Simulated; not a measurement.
Reactions of C2H8O3Si2 (`C=C[SiH](O)O[SiH2]O`).

Isolated molecules relaxed with PBE0-D4/def2-TZVP; ΔE leaves out vibrations. CBS: MP2 limit from def2 TZ/QZ plus the TZ coupled-cluster correction, frozen cores. This one scheme is used for every species. One conformer a species, not always the lowest.

**Question.** Order these by ΔE at CCSD(T)/CBS, lowest first. (An estimate is asked.)
A. `C=C[SiH](O)O[SiH2]O` + `N[Si](O)(O)O` → `O[SiH2]N[Si](O)(O)O` + `C=C[SiH](O)O`
B. `C=C[SiH](O)O[SiH2]O` + `CC(O)F` → `C=C[SiH](C)O` + `O[SiH2]OC(O)F`
C. `C=C[SiH](O)O[SiH2]O` + `O[SiH3]` → `C=C[SiH](O)[SiH2]O` + `O[SiH2]O`
D. `C=C[SiH](O)O[SiH2]O` + `O[SiH2][SiH2]S` → `C=C[SiH](O)[SiH2]O` + `O[SiH2]O[SiH2]S`
E. `C=C[SiH](O)O[SiH2]O` + `C=S` → `C=C[SiH2]O` + `O[SiH2]OC=S`
F. `C=C[SiH](O)O[SiH2]O` + `C[SiH2]O[SiH2]N` → `C=C[Si@@H](O)O[Si@@H](C)O` + `N[SiH2]O[SiH3]`
G. `C=C[SiH](O)O[SiH2]O` + `CCB(Cl)Cl` → `C[SiH](O)O[SiH2]O` + `C=CCB(Cl)Cl`

**Answer.** G (-3.2 kcal/mol), F (-0.7 kcal/mol), D (+6.8 kcal/mol), A (+11.5 kcal/mol), B (+33.4 kcal/mol), C (+36.0 kcal/mol), E (+40.5 kcal/mol).

Largest T1 diagnostic: 0.016, for `C=S`.

Wall-clock times of runs on species here: PBE0-D4/def2-TZVP vibrational analysis (14 runs), 12 s to 5.7 min each. They ran on 2 to 4 threads of various AMD EPYC, Arm Neoverse and Intel Xeon processors (where recorded). Some shared hosts; development build.
